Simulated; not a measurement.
Consider the substitution at a C–N bond: `OC([SiH3])N[SiH3]` + CH₃SH → `CSC(O)[SiH3]` + `N[SiH3]`.

Calculated with an electronic-structure code (gas phase, PBE0-D4/def2-TZVP geometries, no zero-point term in ΔE). CBS: MP2 limit from def2 TZ/QZ plus the TZ coupled-cluster correction, frozen cores. This one scheme is used for every species. DFT in def2-TZVPP. B3LYP here is the variant with VWN-RPA as its local correlation; programs differ in this. One conformer a species, not always the lowest.

```tsv
level	ΔE (kcal/mol)	difference from CCSD(T)/CBS
PBE-D4	-3.0	0.3
PBE0-D4	-2.6	0.7
B3LYP-D4	-1.9	1.4
ωB97X-V	-2.1	1.2
ωB97M-V	-2.6	0.7
PBE	-3.1	0.2
r2SCAN	-3.4	-0.1
PBE0	-2.6	0.7
HF/def2-TZVPP	-0.2	3.1
SCS-MP2/def2-TZVPP	-2.6	0.7
CCSD/def2-TZVPP	-1.5	1.8
CCSD(T)/def2-TZVPP	-2.0	1.3
MP2/def2-QZVPP	-4.2	-0.9
SCS-MP2/def2-QZVPP	-3.3	0.0
MP2/CBS(def2)	-4.7	-1.4
CCSD/CBS(def2)	-2.8	0.5
CCSD(T)/CBS	-3.3	0
```

Largest T1 diagnostic among the species: 0.012.

In def2-TZVPP, CCSD(T) changes the Hartree–Fock value by −1.8 kcal/mol (the triples alone add −0.5 kcal/mol) and MP2 changes it by −3.3 kcal/mol.

CCSD(T)/CBS has its own doubt, a few kJ/mol and more with outer-core shells, so smaller differences from it don't rank the levels.

Wall-clock times of runs on species here (6 to 14 atoms): B97M-V/def2-TZVPP single point (2 runs), 0.9 to 2 s each; CCSD(T)/def2-TZVPP single point (4 runs), 1.4 s to 16 min each. They ran on 4 threads of various Arm Neoverse and Intel Xeon processors. The hosts were shared, so the times are rough. The program was a development build.
